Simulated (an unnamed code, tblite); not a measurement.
Cost and result up the ladder for TaCp2(NCO)2 (C₁₂H₁₀N₂O₂Ta) (27 atoms). The state is a doublet with charge 0. Geometry: PBE-D4/def2-SVP.

```xyz
27

Ta    0.0400   -0.0166   -0.0558
C    -1.1735    1.8440    0.8429
C    -1.3657    1.8573   -0.5774
C    -0.0962    2.1736   -1.1713
C     0.8555    2.3420   -0.1347
C     0.2109    2.1193    1.1183
H    -1.9637    1.7131    1.5885
H    -2.3100    1.7076   -1.1129
H     0.1135    2.2242   -2.2451
H     1.9247    2.5325   -0.2768
H     0.6801    2.1833    2.1072
C    -1.1331   -0.8901    1.8390
C     0.2157   -1.3695    1.9211
C     0.4032   -2.2882    0.8329
C    -0.8029   -2.3613    0.0930
C    -1.7588   -1.4843    0.6885
H    -1.6193   -0.2364    2.5695
H     0.9519   -1.1276    2.6960
H     1.3368   -2.8039    0.5840
H    -0.9509   -2.9354   -0.8281
H    -2.7901   -1.3267    0.3512
N    -0.1412   -0.5766   -2.0206
C    -0.1677   -0.9012   -3.1872
O    -0.2186   -1.2201   -4.3357
N     2.0691   -0.2243   -0.2734
C     3.2579   -0.3897   -0.4347
O     4.4322   -0.5450   -0.5783
```

The unnamed code on 2 threads of AMD EPYC 7R13 on a shared host and a share (18 GiB) of an NVIDIA H100 80GB HBM3; xTB runs through tblite. Times are rough, summed over both states, and most runs start from the orbitals of an earlier one. PBE0-D4/def2-TZVP serves as the yardstick here, not as an exact answer. The other state is a singlet.

In the def2 sets Ta takes a core potential; there is no spin–orbit coupling. The xTB rows come from tblite. Single mean-field runs in def2-TZVP are fitted with def2-universal-jkfit. No other spin state of charge 0 was run.

Raw xTB energies of ions are shifted by several eV, and xTB has no spin-polarisation term.

| level | functions | vertical IE (eV) | difference from PBE0-D4/def2-TZVP (eV) |
| --- | --- | --- | --- |
| GFN2-xTB | 83 | 10.97 | 4.81 |
| PBE0-D4/def2-TZVP (with forces) | 596 | 6.16 | 0.00 |
| PBE-D4/def2-TZVP | 596 | 5.98 | -0.18 |
| BHLYP-D4/def2-TZVP (with forces) | 596 | 6.20 | 0.04 |
| GFN1-xTB | 93 | 12.11 | 5.95 |

Question: Estimate how long each takes.

Answer: PBE-D4/def2-TZVP 13 s; BHLYP-D4/def2-TZVP (with forces) 14 s; PBE0-D4/def2-TZVP (with forces) 14 s. On shared hardware such times vary by a factor of up to 3.

Wall-clock times with 27 atoms in the input: PBE-D4/def2-TZVP single point in the unnamed code (2 runs), 4.2 to 9.1 s each on one NVIDIA H100 GPU, with 2 threads; BHLYP-D4/def2-TZVP single point in the unnamed code (2 runs), 3.9 to 10 s each on one NVIDIA H100 GPU, with 2 threads; PBE0-D4/def2-TZVP single point in the unnamed code (2 runs), 4.4 to 10 s each on one NVIDIA H100 GPU, with 2 threads. They ran on 2 threads of AMD EPYC 7R13, plus one NVIDIA H100 GPU. The times give a sense of scale, and aren't a controlled comparison. The machines and some GPUs were shared, so the times are rough. The unnamed code was a development build.
